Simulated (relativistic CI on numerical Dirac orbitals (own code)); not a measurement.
## Electric-dipole transitions in Ts6+

Calculated at this level of theory: Dirac-Coulomb-Breit CI, orbitals from a KLI potential per configuration, a model potential for QED, unscaled Slater integrals (own radial code, finite nucleus).

Configuration list (outside the closed core [Rn] 5f14): 6d10 7s, 6d9 7s2, 6d10 7p, 6d10 7d, 6d9 7s 6f, 6d9 7s 7p, 6d10 7f, 6d10 6f, 6d10 8s, 6d9 7s 6g, 6d10 8p, 6d9 7s 8s, 6d9 7s 7d, 6d10 9s, 6d10 8d, 6d10 5g, 6d9 7s 8p, 6d10 9p, 6d10 6g. Double excitations out of closed p, d and f shells are left out; levels of such configurations are missing from the list, as are those of other unlisted configurations, and high levels can miss mixing partners.

| λ vac (nm) | Lower | Upper | A (s⁻¹) | E lower (eV) | E upper (eV) |
| --- | --- | --- | --- | --- | --- |
| 18.312 | 6d10 7s 2S_1/2 [1] | 6d9 7s 6f 2P°_3/2 [141] | 7.09e+11 | 0.0000 | 67.7080 |
| 18.447 | 6d10 7s 2S_1/2 [1] | 6d9 7s 6f 2P°_1/2 [140] | 8.18e+11 | 0.0000 | 67.2097 |
| 18.811 | 6d10 7s 2S_1/2 [1] | 6d10 9p 2P°_3/2 [139] | 3.77e+10 | 0.0000 | 65.9092 |
| 19.254 | 6d10 7s 2S_1/2 [1] | 6d9 7s 8p 2D°_3/2 [137] | 5.16e+10 | 0.0000 | 64.3930 |
| 19.333 | 6d10 7s 2S_1/2 [1] | 6d9 7s 8p 2D°_3/2 [134] | 1.96e+11 | 0.0000 | 64.1315 |
| 19.752 | 6d10 7s 2S_1/2 [1] | 6d9 7s 8p 2P°_1/2 [128] | 2.38e+11 | 0.0000 | 62.7696 |
| 19.822 | 6d10 7s 2S_1/2 [1] | 6d9 7s 8p 2P°_3/2 [126] | 1.19e+11 | 0.0000 | 62.5495 |
| 23.484 | 6d10 7s 2S_1/2 [1] | 6d9 7s 6f 4D°_3/2 [62] | 3.50e+10 | 0.0000 | 52.7956 |
| 38.536 | 6d9 7s 7p 4P°_5/2 [5] | 6d9 7s 8s 4D_7/2 [58] | 1.20e+10 | 20.0186 | 52.1919 |
| 38.537 | 6d9 7s 7p 4P°_5/2 [5] | 6d9 7s 7d 4D_5/2 [57] | 1.37e+10 | 20.0186 | 52.1916 |
| 38.746 | 6d9 7s 7p 4F°_3/2 [9] | 6d9 7s 7d 4G_5/2 [98] | 2.51e+10 | 26.3757 | 58.3746 |
| 39.367 | 6d9 7s 7p 4P°_5/2 [5] | 6d9 7s 7d 4S_3/2 [53] | 2.52e+10 | 20.0186 | 51.5132 |
| 39.373 | 6d9 7s 7p 2F°_5/2 [11] | 6d9 7s 7d 4F_5/2 [109] | 1.44e+10 | 28.4693 | 59.9587 |
| 40.094 | 6d9 7s 7p 2F°_5/2 [7] | 6d9 7s 7d 2G_7/2 [67] | 2.11e+10 | 22.3497 | 53.2727 |
| 40.242 | 6d9 7s 7p 2F°_5/2 [11] | 6d9 7s 7d 4G_7/2 [105] | 2.39e+10 | 28.4693 | 59.2787 |
| 40.297 | 6d9 7s 7p 4F°_7/2 [6] | 6d9 7s 7d 4F_7/2 [61] | 1.66e+10 | 21.8483 | 52.6161 |
| 40.801 | 6d9 7s 7p 4F°_7/2 [6] | 6d9 7s 7d 4G_9/2 [59] | 2.48e+10 | 21.8483 | 52.2360 |
| 40.860 | 6d9 7s 7p 4F°_7/2 [6] | 6d9 7s 7d 4D_5/2 [57] | 1.01e+10 | 21.8483 | 52.1916 |
| 41.333 | 6d9 7s2 2D_3/2 [4] | 6d9 7s 7p 2D°_3/2 [33] | 3.98e+10 | 15.1554 | 45.1515 |
| 41.375 | 6d10 7p 2P°_1/2 [3] | 6d10 7d 2D_3/2 [28] | 2.37e+10 | 13.6004 | 43.5664 |
| 41.551 | 6d9 7s2 2D_5/2 [2] | 6d9 7s 7p 2D°_5/2 [21] | 3.64e+10 | 9.0789 | 38.9182 |
| 41.933 | 6d9 7s2 2D_3/2 [4] | 6d9 7s 7p 2F°_5/2 [31] | 3.36e+10 | 15.1554 | 44.7224 |
| 42.437 | 6d10 7s 2S_1/2 [1] | 6d9 7s 7p 2P°_3/2 [13] | 8.70e+09 | 0.0000 | 29.2160 |
| 42.616 | 6d9 7s2 2D_3/2 [4] | 6d9 7s 7p 2P°_1/2 [30] | 3.59e+10 | 15.1554 | 44.2487 |
| 42.623 | 6d9 7s2 2D_5/2 [2] | 6d9 7s 7p 2P°_3/2 [20] | 3.47e+10 | 9.0789 | 38.1675 |
| 42.997 | 6d9 7s2 2D_5/2 [2] | 6d9 7s 7p 2F°_7/2 [19] | 3.24e+10 | 9.0789 | 37.9144 |
| 44.752 | 6d10 7s 2S_1/2 [1] | 6d10 7p 2P°_3/2 [10] | 7.42e+09 | 0.0000 | 27.7049 |
| 61.062 | 6d10 6f 2F°_5/2 [23] | 6d10 5g 2G_7/2 [123] | 1.02e+10 | 41.1684 | 61.4730 |
| 64.277 | 6d9 7s 7p 4F°_9/2 [14] | 6d9 7s 7d 4F_9/2 [72] | 3.50e+09 | 34.6529 | 53.9420 |
| 64.319 | 6d10 6f 2F°_7/2 [24] | 6d9 7s 7d 2G_9/2 [116] | 1.00e+10 | 41.2015 | 60.4781 |
| 66.082 | 6d9 7s 7p 2F°_7/2 [27] | 6d10 5g 2G_9/2 [122] | 8.97e+09 | 42.6758 | 61.4380 |
| 66.338 | 6d9 7s 7p 4D°_7/2 [16] | 6d9 7s 7d 2G_9/2 [77] | 4.79e+09 | 35.9971 | 54.6868 |
| 66.725 | 6d9 7s 7p 4F°_9/2 [14] | 6d9 7s 7d 4G_11/2 [66] | 1.34e+10 | 34.6529 | 53.2342 |
| 68.251 | 6d9 7s 7p 2D°_5/2 [15] | 6d9 7s 7d 2F_7/2 [74] | 5.63e+09 | 35.8862 | 54.0520 |
| 69.091 | 6d9 7s 7p 4D°_7/2 [16] | 6d9 7s 7d 4F_9/2 [72] | 5.48e+09 | 35.9971 | 53.9420 |
| 69.225 | 6d9 7s 7p 4D°_5/2 [26] | 6d9 7s 7d 2G_7/2 [110] | 6.74e+09 | 42.1638 | 60.0742 |
| 70.690 | 6d9 7s 7p 4F°_9/2 [14] | 6d9 7s 8s 4D_7/2 [58] | 7.70e+09 | 34.6529 | 52.1919 |
| 72.259 | 6d10 7p 2P°_3/2 [10] | 6d10 7d 2D_5/2 [32] | 9.65e+09 | 27.7049 | 44.8632 |
| 73.021 | 6d9 7s 7p 4D°_7/2 [16] | 6d9 7s 8s 4D_5/2 [63] | 4.86e+09 | 35.9971 | 52.9763 |
| 73.922 | 6d9 7s 7p 2F°_7/2 [19] | 6d9 7s 7d 2G_9/2 [77] | 6.27e+09 | 37.9144 | 54.6868 |
| 74.852 | 6d10 7d 2D_3/2 [28] | 6d10 7f 2F°_5/2 [111] | 7.64e+09 | 43.5664 | 60.1303 |
| 76.105 | 6d9 7s 7p 2D°_5/2 [21] | 6d9 7s 7d 2F_7/2 [82] | 5.46e+09 | 38.9182 | 55.2094 |
| 76.765 | 6d9 7s 7p 2D°_5/2 [21] | 6d9 7s 7d 2D_5/2 [81] | 5.36e+09 | 38.9182 | 55.0694 |
| 80.713 | 6d10 7d 2D_5/2 [32] | 6d10 7f 2F°_7/2 [112] | 8.32e+09 | 44.8632 | 60.2244 |
| 97.094 | 6d9 7s2 2D_5/2 [2] | 6d9 7s 7p 4F°_7/2 [6] | 1.07e+09 | 9.0789 | 21.8483 |

Terms are leading LS components. Brackets give the number of a level in order of energy, since labels repeat. The list gives strong lines, with weight on those to low levels, without lines whose two gauges differ by over a factor of 2.5. Levels whose partners in the same complex of configurations lie outside the list can be far off, and so can their lines. Rates are taken at the computed energies, electric ones in the length gauge.

At this charge configurations can still be misplaced by up to about 7 % of their energy. Levels and lines within the n = 5 or 6 shells can be off by up to 10 % or somewhat more, and those that change n by about 2 %, since core polarisation is missing.

LS names give the leading component of a level, which can be under half, so a name can repeat, a term be missing and a line seem to break the LS rules.

Cost: the calculation behind this took 5.7 s of wall time on one thread of Intel Xeon Platinum 8488C (Sapphire Rapids). The host was shared, so the time is rough.
